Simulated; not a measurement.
Isolated molecules relaxed with PBE0-D4/def2-TZVP; ΔE leaves out vibrations. CCSD(T)/CBS is the MP2 limit (def2-TZVPP, def2-QZVPP) plus CCSD(T) − MP2 in def2-TZVPP, frozen cores. DFT in def2-TZVPP. B3LYP here is the variant with VWN-RPA as its local correlation; programs differ in this. For Br outer-core shells are correlated without core-valence functions, which leaves a few kJ/mol of doubt a bond. Scalar relativity is left out up to krypton. One conformer a species, not always the lowest.

Consider the substitution at a C–C bond: `Cc1ccco1` + `OB(F)Br` → `COB(F)Br` + `c1ccoc1`.

`Cc1ccco1`:

Z-matrix (Å, degrees):
```
C
C 1 1.477
H 1 1.090 2 109.8
H 1 1.094 2 111.3 3 120.0
H 1 1.094 2 111.3 3 -120.0
C 2 1.356 1 133.5 3 0.1
O 2 1.356 1 116.9 3 -179.9
C 6 1.428 2 106.6 1 180.0
H 6 1.078 2 126.0 1 -0.0
C 7 1.354 2 107.5 1 180.0
H 8 1.078 6 127.6 2 180.0
H 10 1.077 7 116.1 2 -180.0
```

`OB(F)Br`:

Cartesian coordinates in Å:
```
O 0.349 -0.320 -0.988
B 0.026 -0.235 0.310
F 0.264 -1.259 1.097
Br -0.781 1.343 1.073
H 0.142 0.470 -1.493
```

`COB(F)Br`:

Z-matrix (Å, degrees):
```
C
O 1 1.414
H 1 1.091 2 111.6
H 1 1.090 2 108.1 3 120.8
H 1 1.091 2 108.6 3 -120.9
B 2 1.330 1 126.9 3 7.7
Br 6 1.931 2 124.2 1 -0.4
F 6 1.318 2 118.6 1 179.7
```

`c1ccoc1`:

```xyz
9

C    -0.527   -0.529   -0.698
C     0.104   -0.864    0.537
C     0.645    0.286    1.002
O     0.396    1.305    0.151
C    -0.317    0.796   -0.877
H    -1.065   -1.188   -1.361
H     0.149   -1.831    1.011
H     1.212    0.533    1.884
H    -0.597    1.492   -1.649
```

| level | ΔE (kcal/mol) | difference from CCSD(T)/CBS |
| --- | --- | --- |
| LDA (SPW92) | 17.7 | 0.4 |
| CAM-B3LYP-D4 | 16.2 | -1.1 |
| ωB97M-V | 17.1 | -0.2 |
| B3LYP | 16.0 | -1.3 |
| r2SCANh | 17.7 | 0.4 |
| BHLYP | 16.3 | -1.0 |
| CCSD/def2-SVP | 16.7 | -0.6 |
| SCS-MP2/def2-TZVPP | 17.2 | -0.1 |
| HF/def2-QZVPP | 15.7 | -1.6 |
| MP2/CBS(def2) | 18.7 | 1.4 |
| CCSD(T)/CBS | 17.3 | 0 |

Largest T1 diagnostic among the species: 0.013.

From BLYP to BHLYP (50 % exact exchange), in def2-TZVPP and without D4, ΔE moves by +1.0 kcal/mol. Leaving LDA and LC-ωPBE aside and taking each functional with its dispersion term where it has one, the values, not all of them listed here, spread over 2.6 kcal/mol, from BLYP-D4 to PBE-QIDH. In def2-TZVPP, CCSD(T) changes the Hartree–Fock value by +1.3 kcal/mol (the triples alone add +0.0 kcal/mol) and MP2 changes it by +2.7 kcal/mol.

CCSD(T)/CBS has its own doubt, a few kJ/mol and more with outer-core shells, so smaller differences from it don't rank the levels.

Wall-clock times of runs on species here (5 to 12 atoms): BLYP-D4/def2-TZVPP single point (4 runs), 0.85 to 4.7 s each on 2 to 4 threads; LC-wPBE/def2-TZVPP single point, 3.6 s on 2 threads; B3LYP-D4/def2-TZVPP single point (4 runs), 1.5 to 8 s each on 2 to 4 threads; wB97M-V/def2-TZVPP single point (4 runs), 4 to 17 s each on 2 to 4 threads; PBE0-D4/def2-TZVP relaxation (4 runs), 11 to 40 s each on 2 to 4 threads, plus one NVIDIA H100 GPU for one of the runs; PBE0-D4/def2-TZVP vibrational analysis (4 runs), 33 s to 4.6 min each on 2 to 4 threads, plus one NVIDIA H100 GPU for one of the runs. They ran on AMD EPYC 7R13 or Arm Neoverse V1 (where recorded). Some hosts and some GPUs were shared, and the program was a development build.
